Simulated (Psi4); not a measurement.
CH7GaO4 (SMILES CO.[OH][Ga]([OH])[OH]), singlet, geometry from GFN2-xTB (such geometries of metal compounds can be far from the true shape); CAM-B3LYP/def2-TZVPP run with Psi4.

The Psi4 input:
```
memory 2 GB

molecule {
0 1
Ga    0.34906279    0.42007250   -0.13714982
O     1.45601195   -0.46896211   -1.17725172
H     2.39070478   -0.29801871   -1.09917181
O     0.83028602    0.69355511    1.52596396
H     0.42230833    1.43557801    1.96582391
O    -0.84361945    1.52217862   -0.79225058
H    -1.00432211    1.47583861   -1.73143271
C    -1.85931286   -1.79266828    0.88122265
O    -0.80375765   -1.38908824    0.02515591
H    -2.43536830   -2.59447786    0.41098134
H    -2.49628214   -0.92112137    1.02275899
H    -1.48341742   -2.12187808    1.85217915
H    -0.17005963   -2.10362532   -0.10977086
}

set {
  basis def2-tzvpp
}

energy('cam-b3lyp')
print_variables()
```

What the program printed (banner, timings and long lists left out):

```
   => Loading Basis Set <=

    Name: DEF2-TZVPP
    Role: ORBITAL
    Keyword: BASIS

         ---------------------------------------------------------
                                   SCF
               by Justin Turney, Rob Parrish, Andy Simmonett
                          and Daniel G. A. Smith
                              RKS Reference
         ---------------------------------------------------------

  ==> Geometry <==

    Molecular point group: c1
    Full point group: C1

    Geometry (in Angstrom), charge = 0, multiplicity = 1:

       Center              X                  Y                   Z               Mass
    ------------   -----------------  -----------------  -----------------  -----------------
         GA           0.301989409940     0.367459942851    -0.115821873486    68.925573500000
         O            1.408938569940    -0.521574667149    -1.155923773486    15.994914619570
         H            2.343631399940    -0.350631267149    -1.077843863486     1.007825032230
         O            0.783212639940     0.640942552851     1.547291906514    15.994914619570
         H            0.375234949940     1.382965452851     1.987151856514     1.007825032230
         O           -0.890692830060     1.469566062851    -0.770922633486    15.994914619570
         H           -1.051395490060     1.423226052851    -1.710104763486     1.007825032230
         C           -1.906386240060    -1.845280837149     0.902550596514    12.000000000000
         O           -0.850831030060    -1.441700797149     0.046483856514    15.994914619570
         H           -2.482441680060    -2.647090417149     0.432309286514     1.007825032230
         H           -2.543355520060    -0.973733927149     1.044086936514     1.007825032230
         H           -1.530490800060    -2.174490637149     1.873507096514     1.007825032230
         H           -0.217133010060    -2.156237877149    -0.088442913486     1.007825032230

  Running in c1 symmetry.

  Rotational constants: A =      0.09866  B =      0.05805  C =      0.05608 [cm^-1]
  Rotational constants: A =   2957.88702  B =   1740.24782  C =   1681.20785 [MHz]
  Nuclear repulsion =  525.685027416443290

  Charge       = 0
  Multiplicity = 1
  Electrons    = 76
  Nalpha       = 38
  Nbeta        = 38

  ==> Algorithm <==

  SCF Algorithm Type is DF.
  DIIS enabled.
  MOM disabled.
  Fractional occupation disabled.
  Guess Type is SAD.
  Energy threshold   = 1.00e-06
  Density threshold  = 1.00e-06
[...]
   @DF-RKS iter   5: -2268.31807516076469   -1.49487e-01   6.92872e-04 ADIIS/DIIS
   @DF-RKS iter   6: -2268.33243425619594   -1.43591e-02   1.98564e-04 ADIIS/DIIS
   @DF-RKS iter   7: -2268.33324740654552   -8.13150e-04   3.09758e-05 DIIS
   @DF-RKS iter   8: -2268.33327311544326   -2.57089e-05   1.29799e-05 DIIS
   @DF-RKS iter   9: -2268.33327733937995   -4.22394e-06   5.08324e-06 DIIS
   @DF-RKS iter  10: -2268.33327810456740   -7.65187e-07   7.17598e-07 DIIS
  Energy and wave function converged.

  ==> Post-Iterations <==

   Electrons on quadrature grid:
      Ntotal   =   75.9999729275 ; deviation = -2.707e-05

    Orbital Energies [Eh]
    ---------------------

    Doubly Occupied:

[...]
    Virtual:

[...]
    Final Occupation by Irrep:
              A
    DOCC [    38 ]
    NA   [    38 ]
    NB   [    38 ]

  @DF-RKS Final Energy: -2268.33327810456740

   => Energetics <=

    Nuclear Repulsion Energy =            525.6850274164432903
    One-Electron Energy =               -4204.8418058685119831
    Two-Electron Energy =                1500.6931239715927404
    DFT Exchange-Correlation Energy =     -89.8696236240922417
    Empirical Dispersion Energy =           0.0000000000000000
    VV10 Nonlocal Energy =                  0.0000000000000000
    Total Energy =                      -2268.3332781045678530

Computation Completed

Properties will be evaluated at   0.000000,   0.000000,   0.000000 [a0]

Properties computed using the SCF density matrix

 Multipole Moments:

 ------------------------------------------------------------------------------------
     Multipole            Electronic (a.u.)      Nuclear  (a.u.)        Total (a.u.)
 ------------------------------------------------------------------------------------

 L = 1.  Multiply by 2.5417464519 to convert [e a0] to [Debye]
 Dipole X            :          6.1502408           -6.7606409           -0.6104000
 Dipole Y            :          6.4929918           -7.5561723           -1.0631805
 Dipole Z            :         -2.8642293            3.0631024            0.1988731
 Magnitude           :                                                    1.2419708

 ------------------------------------------------------------------------------------

  Variable Map:
  ----------------------------------------------------------------------------
[...]
  Array Variable Map:
  ----------------------------------------------------------------------------
[...]
[...]
```
